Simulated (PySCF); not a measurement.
Unrelated species, one level of theory. The calculation used PySCF 2.14.0, density-fitted response routines, TDDFT PBE0/def2-SVPD, vertical, gas phase, core orbitals frozen in the response. Geometries: GFN2-xTB; one conformer of each isolated species. Triplets are in the Tamm–Dancoff approximation.

Question: Rank by computed lowest triplet energy, highest first.
A. `O=C(O)CS[SiH3]`
B. `F[C@@H]1CO[C@@H]1OC(F)(F)F`
C. `C#CP1C=CCC=C1`
D. `FC(F)(F)C([SiH3])[SiH3]`
E. `Cc1cpc(Cl)s1`
F. `c1nscc1C[SiH3]`
G. `F[SiH2]N1CCCC1`
H. `F[C@H]1C[C@@H](N[SiH3])C1`

Answer: D (7.67 eV), B (7.43 eV), H (5.52 eV), G (5.06 eV), A (4.51 eV), C (4.07 eV), F (3.93 eV), E (2.71 eV).

```tsv
SMILES	T1 (eV)	gap (eV)	S1 (eV)	first f ≥ 0.01 (nm)	f (S1)	S1 mainly
FC(F)(F)C([SiH3])[SiH3]	7.67	9.37	8.16	152	0.078	H→L (95%)
F[C@@H]1CO[C@@H]1OC(F)(F)F	7.43	9.23	7.91	143	0.001	H→L+1 (65%)
F[C@H]1C[C@@H](N[SiH3])C1	5.52	7.13	5.77	193	0.007	H→L (97%)
F[SiH2]N1CCCC1	5.06	6.63	5.25	188	0.009	H→L (99%)
O=C(O)CS[SiH3]	4.51	6.19	4.82	216	0.003	H→L (98%)
C#CP1C=CCC=C1	4.07	6.41	5.16	233	0.003	H→L (66%)
[SiH3]Cc1cnsc1	3.93	6.17	5.39	230	0.133	H→L (93%)
Cc1cpc(Cl)s1	2.71	5.01	4.44	279	0.121	H→L (94%)
```

H and L stand for HOMO and LUMO.

- `FC(F)(F)C([SiH3])[SiH3]`: Löwdin shares by element: HOMO silicon 35%, carbon 32% or more, hydrogen 11% or more (atoms not listed hold the other 23%); LUMO silicon 43%, carbon 9% or more, hydrogen 7% or more (atoms not listed hold the other 41%).
- `F[C@@H]1CO[C@@H]1OC(F)(F)F`: Löwdin shares by element: HOMO oxygen 64%, carbon 13% or more, hydrogen 7% or more (atoms not listed hold the other 17%); LUMO carbon 31% or more, hydrogen 18% or more, fluorine 9% or more (atoms not listed hold the other 42%).
- `F[C@H]1C[C@@H](N[SiH3])C1`: Löwdin shares by element: HOMO nitrogen 52%, carbon 19% or more, silicon 10% (atoms not listed hold the other 19%); LUMO silicon 25%, hydrogen 22% or more, nitrogen 9% (atoms not listed hold the other 44%).
- `F[SiH2]N1CCCC1`: Löwdin shares by element: HOMO nitrogen 52%, carbon 18% or more, silicon 7% (atoms not listed hold the other 22%); LUMO silicon 38%, hydrogen 27% or more, fluorine 10% (atoms not listed hold the other 26%).
- `O=C(O)CS[SiH3]`: Löwdin shares by element: HOMO sulfur 70%, carbon 10% or more, silicon 9%; LUMO oxygen 34%, carbon 32% or more, sulfur 13% (atoms not listed hold the other 21%).
- `C#CP1C=CCC=C1`: Löwdin shares by element: HOMO phosphorus 37%, carbon 29% or more (atoms not listed hold the other 34%); LUMO carbon 66% or more (atoms not listed hold the other 34%).
- `[SiH3]Cc1cnsc1`: Löwdin shares by element: HOMO carbon 43% or more, sulfur 26% (atoms not listed hold the other 31%); LUMO carbon 35% or more, sulfur 22%, nitrogen 22% (atoms not listed hold the other 21%).
- `Cc1cpc(Cl)s1`: Löwdin shares by element: HOMO carbon 42% or more, phosphorus 23%, chlorine 17% (atoms not listed hold the other 18%); LUMO carbon 34% or more, phosphorus 28%, sulfur 20% (atoms not listed hold the other 17%).

Timing: 8 timed runs behind this (TDDFT PBE0/def2-SVPD; inputs of 11 to 17 atoms) took 17 s to 2.1 min of wall time each (median 43 s), on one thread of various Arm Neoverse and Intel Xeon processors (where recorded). Some hosts were shared with other jobs, which can slow a run.
